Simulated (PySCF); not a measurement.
Br₃Ga, charge +1, doublet, geometry from GFN2-xTB (such geometries of metal compounds can be far from the true shape) (a state made from the parent by changing its charge; the spin is typed, not shown lowest).

The PySCF input:
```python
from pyscf import gto, scf, dft

mol = gto.M(
    atom='''
Ga    0.00000000    0.00000000   -0.00000000
Br    2.23134831   -0.34155522   -0.68288190
Br   -0.79598335   -1.01028512    1.97677450
Br   -1.43536497    1.35184034   -1.29389260
''',
    basis='def2-svp',
    charge=1,
    spin=1,
    verbose=4,
)

mf = dft.UKS(mol)
mf.xc = 'bhandhlyp'
mf = mf.density_fit(auxbasis='def2-universal-jkfit')
mf.kernel()
```

Problem. What does this run give for the number of basis functions, Mulliken (on the basis functions themselves) charges in atom order, total energy, nuclear repulsion energy?

Solution. 
```json
{
  "number_of_basis_functions": "128",
  "Mulliken (on the basis functions themselves) charges in atom order": "Ga1 0.74, Br2 0.09, Br3 0.09, Br4 0.09",
  "total_energy": "-9645.855515 Ha",
  "nuclear_repulsion_energy": "1206.4526 Eh"
}
```

These values belong to the state on which the SCF converged, which isn't shown to be the lowest.

Problem. Roughly what does it cost on one core?

Solution. very roughly 17 core-seconds.
